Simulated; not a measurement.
Tc4+, 39 electrons, occupied as [Ar] 3d10 4s2 4p4 4d3 4f2 (not the ground configuration).

Method: scalar-relativistic Kohn-Sham, PBE, spin-polarised, spherical densities, point nucleus; open shells are filled with parallel spins first (spin-orbit coupling, left out, can overturn this in heavy ions); computed with a radial shooting solver on a logarithmic mesh with Libxc functionals.

Energy parts (eV):
| part | energy |
|---|---|
| total | -116380.925 |
| kinetic | 120183.302 |
| electron-nucleus | -278119.141 |
| Hartree | 44992.168 |
| exchange-correlation | -3437.254 |

Orbitals (lengths in bohr, moments of r in powers of bohr; <r^-3> diverges for s and p1/2):
1s up: occ. 1; eigenvalue (eV) -20936.79
1s down: occ. 1; eigenvalue (eV) -20936.40
2s up: occ. 1; eigenvalue (eV) -3043.908
2s down: occ. 1; eigenvalue (eV) -3043.099
2p up: occ. 3; eigenvalue (eV) -2731.429; <r^-3> 2770
2p down: occ. 3; eigenvalue (eV) -2730.618; <r^-3> 2770
3s up: occ. 1; eigenvalue (eV) -583.0556
3s down: occ. 1; eigenvalue (eV) -582.2552
3p up: occ. 3; eigenvalue (eV) -480.4494; <r^-3> 470.0
3p down: occ. 3; eigenvalue (eV) -479.5432; <r^-3> 469.8
3d up: occ. 5; eigenvalue (eV) -314.5406; <r^-3> 63.00
3d down: occ. 5; eigenvalue (eV) -313.4144; <r^-3> 63.08
4s up: occ. 1; eigenvalue (eV) -133.5624
4s down: occ. 1; eigenvalue (eV) -127.0828
4p up: occ. 3; eigenvalue (eV) -104.1730; <r^-3> 78.59
4p down: occ. 1; eigenvalue (eV) -97.5129; <r^-3> 80.03
4d up: occ. 3; eigenvalue (eV) -60.6386; <r^-3> 7.680
4d down: occ. 0; eigenvalue (eV) -54.1607; <r^-3> 7.571
4f up: occ. 2; eigenvalue (eV) -23.9093; <r^-3> 0.3502

The highest occupied level is 4f up at -23.909 eV. The configuration is held as typed, so some empty levels lie below it. The density falls to 0.001 e/bohr^3 at r = 3.89 bohr. Summed over all electrons, <r^2> = 30.14 bohr^2, which gives a Langevin (diamagnetic) susceptibility term of -23.9 x 10^-6 cm^3/mol.

Timing: the calculation behind this took 0.27 s on one thread (processor not recorded).
